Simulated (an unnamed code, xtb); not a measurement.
PBE against PBE0 for Al2(mu-H)2F4, multiplicity 1. Each level is taken at its own relaxed geometries (xtb for GFN2-xTB; the unnamed code for the rest; where no basis is named, def2-TZVP; DFT functionals carry a dispersion term only where D3 is named).

The structure compared is the lowest at PBE0 among those that both levels reach and that pass the checks made (modes over 15 cm⁻¹, clear bonding, no singlet with degenerate open orbitals and, where defined, T1 under 0.022 for singlets or 0.03 for open shells and <S²> within 0.1 of the pure value). Its geometry at PBE0:

```xyz
8

Al     1.2659    -0.0558     0.0400
Al    -1.2659     0.0556    -0.0398
H      0.0502     1.1745     0.0474
F      1.9834    -0.1456     1.5046
F      2.0774    -0.0332    -1.3773
H     -0.0503    -1.1749    -0.0465
F     -2.0786     0.0349     1.3768
F     -1.9821     0.1444    -1.5051
```
Charge 0, spin multiplicity 1.

| quantity | GFN2-xTB | PBE | PBE0 | PBE − PBE0 |
|---|---|---|---|---|
| mean Al–Al bond (Å) | 2.538 | 2.549 | 2.536 | +0.014 |
| mean Al–H bond (Å) | 1.756 | 1.742 | 1.730 | +0.012 |
| mean F–Al bond (Å) | 1.631 | 1.652 | 1.633 | +0.018 |
| highest mode (cm⁻¹) | 1282 | 1526 | 1576 | -50 |
| harmonic zero-point energy (kcal/mol) | 14.07 | 16.99 | 17.66 | -0.67 |

The ab initio and DFT runs are restricted. Only some starts were tried; other isomers or loose complexes may lie lower. Modes are matched by rank, not by symmetry. 

PBE0 is itself an approximate functional, so these are differences between two approximations. Differences are taken before rounding.
Bonds are judged by distance (1.2 times the sum of covalent radii, 1.32 for bridging hydrogen, 1.5 where pieces are held stiffly; atoms across a flat four-ring of two O, N, S or halogen bridges, and doubly bridged s-block atoms, are not joined).
